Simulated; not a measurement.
As3+, configuration [Ar] 3d10 4d2 (not the ground configuration). Method: Dirac Kohn-Sham, revPBE, spin-unpolarised, spherical densities, finite nucleus; open shells fill j = l - 1/2 first; Fermi nuclear charge, rms radius 4.0968 fm; computed with a radial shooting solver on a logarithmic mesh with Libxc functionals.

Radial electron density D(r) = 4 pi r^2 rho(r):

| r (bohr) | D(r) (e/bohr) |
|---|---|
| 0.00303 | 2.720 |
| 0.003472 | 3.440 |
| 0.003977 | 4.333 |
| 0.004557 | 5.430 |
| 0.005263 | 6.854 |
| 0.006029 | 8.485 |
| 0.006908 | 10.43 |
| 0.007914 | 12.71 |
| 0.009067 | 15.33 |
| 0.01039 | 18.31 |
| 0.012 | 21.78 |
| 0.01374 | 25.30 |
| 0.01575 | 28.90 |
| 0.01804 | 32.42 |
| 0.02067 | 35.63 |
| 0.02368 | 38.25 |
| 0.02735 | 40.12 |
| 0.03133 | 40.82 |
| 0.0359 | 40.41 |
| 0.04113 | 39.00 |
| 0.04712 | 36.94 |
| 0.05441 | 34.71 |
| 0.06234 | 33.29 |
| 0.07142 | 33.23 |
| 0.08183 | 34.89 |
| 0.09375 | 38.13 |
| 0.1074 | 42.20 |
| 0.124 | 45.99 |
| 0.1421 | 47.59 |
| 0.1628 | 46.24 |
| 0.1865 | 41.92 |
| 0.2137 | 35.74 |
| 0.2448 | 29.65 |
| 0.2828 | 25.47 |
| 0.324 | 24.72 |
| 0.3712 | 26.59 |
| 0.4252 | 29.30 |
| 0.4872 | 30.78 |
| 0.5626 | 29.51 |
| 0.6446 | 25.57 |
| 0.7385 | 19.96 |
| 0.8461 | 14.06 |
| 0.9694 | 8.965 |
| 1.111 | 5.235 |
| 1.283 | 2.787 |
| 1.469 | 1.588 |
| 1.684 | 1.084 |
| 1.929 | 0.9534 |
| 2.21 | 0.9491 |
| 2.532 | 0.9106 |
| 2.924 | 0.7615 |
| 3.35 | 0.5429 |
| 3.838 | 0.3229 |
| 4.397 | 0.1591 |
| 5.037 | 0.06384 |
| 5.771 | 0.02007 |
| 6.665 | 0.004296 |
| 7.636 | 0.0007121 |

D(r) has 4 maxima, at r = 0.0318, 0.143, 0.495, 2.19 bohr, and minima at 0.0670, 0.311, 2.04 bohr, inside which lie 2.09, 10.99, 28.48 electrons.

Run time: the calculation behind this took 0.11 s of wall time on one thread (processor not recorded).
